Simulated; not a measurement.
A set of 12 reactions (substitution), with CCSD(T)/CBS values in kJ/mol:

| reaction | ΔE |
| --- | --- |
| `F[CH2][GeH2][Br]` + `N[SiH3]` → `FCN[SiH3]` + `[GeH3][Br]` | 9.5 |
| `CCCC(C)(C)CC` + `[CH3][GeH]([OH])[F]` → `CC[O][GeH]([CH3])[F]` + `CCCC(C)C` | 48.7 |
| `CI` + `NBOCF` → `CNBOCF` + HI | 37.3 |
| `FC(F)N[SiH3]` + `OC(F)(F)F` → `FC(F)OC(F)(F)F` + `N[SiH3]` | 32.1 |
| `C#[C][In]([F])[F]` + `N[SiH3]` → `C#CN[SiH3]` + `[F][InH][F]` | 69.3 |
| `BCC1CC=N1` + HBr → `BCBr` + `C1=NCC1` | 12.3 |
| `CCCN` + `CBO` → `CBOCN` + `CC` | 30.5 |
| `O/C=C(/F)Cl` + NH₃ → `N/C(Cl)=C\O` + H–F | -53.8 |
| `O/C=C\CBr` + NH₃ → `N/C=C/CBr` + H₂O | -21.6 |
| `[CH3][SnH]([SiH3])[Cl]` + `N[Si](N)(F)F` → `CN[Si](N)(F)F` + `[SiH3][SnH2][Cl]` | 79.7 |
| `CC1(F)[SiH2]S1` + `OCC=S` → `COCC=S` + `FC1[SiH2]S1` | 75.7 |
| `C#CCCC` + `C#CN` → `C#CCNC#C` + `CC` | 35.7 |

Computed with an electronic-structure code on PBE0-D4/def2-TZVP structures; ΔE is electronic, products minus reactants. CCSD(T)/CBS adds triple-zeta CCSD(T) − MP2 to the extrapolated MP2 energy (def2 sets, frozen cores). This one scheme is used for every species. Double bonds are as drawn, so ΔE can hold a change between cis and trans. Functionals use def2-TZVPP. B3LYP here is the variant with VWN-RPA as its local correlation; programs differ in this. def2 core potentials past Kr. For Br, Ge, I, In, Sn outer-core shells are correlated without core-valence functions, which leaves a few kJ/mol of doubt a bond. Scalar relativity is left out up to krypton. Each species was taken in one conformer, which may not be the lowest. Close contacts that the SMILES don't draw, and that count in the energies: Br···B 2.32 Å in `BCBr`.

Problem. Give the mean, mean absolute and largest difference (level minus CCSD(T)/CBS, kJ/mol) for: r2SCAN-D4, PBE0-D4, B3LYP-D4, ωB97X-V, PBE, r2SCAN, PBE0, B3LYP, SCS-MP2/def2-TZVPP, CCSD/def2-TZVPP, CCSD(T)/def2-TZVPP, HF/def2-QZVPP, MP2/def2-QZVPP, SCS-MP2/def2-QZVPP. (An estimate is asked.)

Solution. The program gave:
```tsv
level	mean	mean absolute	largest
r2SCAN-D4	-3.4	6.5	-22.1
PBE0-D4	-4.3	6.1	-25.8
B3LYP-D4	-5.5	7.3	-24.7
ωB97X-V	-3.8	7.0	-15.6
PBE	-5.7	8.9	-29.3
r2SCAN	-3.6	6.8	-21.6
PBE0	-4.9	6.8	-24.6
B3LYP	-6.4	9.2	-25.1
SCS-MP2/def2-TZVPP	-1.0	2.1	-5.4
CCSD/def2-TZVPP	-1.7	3.6	-6.8
CCSD(T)/def2-TZVPP	-1.4	2.6	-5.9
HF/def2-QZVPP	-6.4	11.9	-30.5
MP2/def2-QZVPP	1.8	3.9	8.3
SCS-MP2/def2-QZVPP	-0.2	1.5	3.6
```

The largest T1 diagnostic in the set is 0.017, for `[F][InH][F]` (customary mark 0.02).

CCSD(T)/CBS is a level of theory with its own doubt, and the functionals carry their triple-zeta basis error, so these figures describe this set and don't rank the functionals.

Wall-clock times of runs on species here (2 to 26 atoms): PBE0-D4/def2-TZVPP single point (44 runs), 0.15 to 12 s each on 2 to 6 threads, plus one NVIDIA H100 GPU for 3 of the runs; wB97X-V/def2-TZVPP single point (44 runs), 0.4 to 24 s each on 2 to 6 threads, plus one NVIDIA H100 GPU for 3 of the runs; MP2/def2-QZVPP single point (35 runs), 4.4 to 60 s each on 2 to 6 threads, plus one NVIDIA H100 GPU for 4 of the runs; PBE0-D4/def2-TZVP vibrational analysis (30 runs), 0.8 s to 6.4 min each on 2 to 4 threads. They ran on various AMD EPYC, Arm Neoverse and Intel Xeon processors (where recorded). Some hosts and some GPUs were shared with other jobs. The program was a development build.
